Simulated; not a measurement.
All-electron atom: W12+ in [Kr] 4d10 4f(5/2: 6, 7/2: 6) 5s2 5p(1/2: 2, 3/2: 0) (not the ground configuration). Method: Dirac Kohn-Sham, BLYP, spin-unpolarised, spherical densities, finite nucleus; Fermi nuclear charge, rms radius 5.3658 fm; computed with a radial shooting solver on a logarithmic mesh with Libxc functionals.

Unscreened Slater integrals over Kohn-Sham orbitals (eV). Large and small components are both included. Empty in this configuration: 5p3/2.

F0(5p1/2,5p1/2): 23.903
F0(5p1/2,4f7/2): 28.675
G4(5p1/2,4f7/2): 3.5594
F0(5p1/2,4f5/2): 28.733
G2(5p1/2,4f5/2): 4.1478
F0(5p1/2,5s1/2): 24.526
G1(5p1/2,5s1/2): 17.071
F0(5p1/2,5p3/2): 23.200
G2(5p1/2,5p3/2): 12.426
F0(4f7/2,4f7/2): 44.749
F2(4f7/2,4f7/2): 22.246
F4(4f7/2,4f7/2): 14.167
F6(4f7/2,4f7/2): 10.254
F0(4f7/2,4f5/2): 44.992
F2(4f7/2,4f5/2): 22.356
F4(4f7/2,4f5/2): 14.235
G2(4f7/2,4f5/2): 22.263
G4(4f7/2,4f5/2): 14.178
G6(4f7/2,4f5/2): 10.262
F0(4f7/2,5s1/2): 29.907
G3(4f7/2,5s1/2): 4.4083
F0(4f7/2,5p3/2): 27.366
F2(4f7/2,5p3/2): 9.1279
G2(4f7/2,5p3/2): 3.5047
G4(4f7/2,5p3/2): 3.0261
F0(4f5/2,4f5/2): 45.239
F2(4f5/2,4f5/2): 22.470
F4(4f5/2,4f5/2): 14.306
F0(4f5/2,5s1/2): 29.972
G3(4f5/2,5s1/2): 4.3236
F0(4f5/2,5p3/2): 27.417
F2(4f5/2,5p3/2): 9.0547
G2(4f5/2,5p3/2): 3.4287
G4(4f5/2,5p3/2): 2.9698
F0(5s1/2,5s1/2): 25.218
F0(5s1/2,5p3/2): 23.749
G1(5s1/2,5p3/2): 15.887
F0(5p3/2,5p3/2): 22.581
F2(5p3/2,5p3/2): 12.318

Timing: the calculation behind this took 0.2 s (wall time) on one thread (processor not recorded).
